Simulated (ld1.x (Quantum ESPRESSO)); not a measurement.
## Logarithmic derivatives: In (Z = 49), TM

indium (In), norm-conserving Troullier–Martins (Kleinman–Bylander form), made with ld1.x (Quantum ESPRESSO) 7.5 (PBE, fully relativistic). Core [Kr] 4d10, reference 5s2 5p1. Waves: 5s (bound): rc 1.55 bohr; 5p (bound): rc 2.75 bohr. Local part: the p channel. Core correction: none.

Open shells are filled in proportion to 2j + 1 (rel_dist='average').

The phase is arctan(r·u′/u) with u = r·R(r), unwrapped; energies in Ry, scanned from -3 to 5 Ry. A pole is an energy at which the radial function vanishes at the test radius. The pseudo phase is shifted by a multiple of π to meet the all-electron one at the reference energy, and phase errors are pseudo minus all-electron; the curves can meet again beyond the range given. Levels narrower than the energy grid can be missing from the lists of poles.

```
channel  radius (bohr)  reference energy (Ry)  poles, all-electron  poles, pseudo  unbroken range about the reference energy with phases within 0.05 rad  phase error 1 Ry above the reference energy (rad)
      s           3.01                  -0.60                 0.25     0.21, 2.96                                                              below 1.0                                             -0.013
   p1/2           3.01                  -0.20                 1.15           1.20                                       not even at the reference energy                                             +0.016
   p3/2           3.01                  -0.18                 1.29           1.20                                       not even at the reference energy                                             -0.017
```

Phases in the p1/2 channel:

```tsv
E (Ry)	all-electron	pseudo
-3.00	1.359	1.359
-2.76	1.348	1.347
-2.52	1.334	1.334
-2.28	1.318	1.318
-2.04	1.298	1.299
-1.80	1.274	1.274
-1.56	1.241	1.242
-1.32	1.195	1.198
-1.08	1.128	1.134
-0.84	1.017	1.031
-0.60	0.806	0.841
-0.36	0.331	0.426
-0.12	-0.500	-0.361
0.12	-1.053	-0.978
0.36	-1.298	-1.259
0.60	-1.424	-1.401
0.84	-1.502	-1.486
1.08	-1.557	-1.546
1.32	-1.600	-1.593
1.56	-1.637	-1.634
1.80	-1.672	-1.673
2.04	-1.706	-1.713
2.28	-1.745	-1.760
2.52	-1.790	-1.819
2.76	-1.847	-1.905
3.00	-1.928	-2.049
3.24	-2.055	-2.346
3.48	-2.285	-3.032
3.72	-2.752	-3.845
3.96	-3.477	-4.227
4.20	-3.994	-4.399
4.44	-4.249	-4.494
4.68	-4.385	-4.555
4.92	-4.467	-4.597
```

Run time: the calculation behind this needed 1.6 s on one thread (processor not recorded).
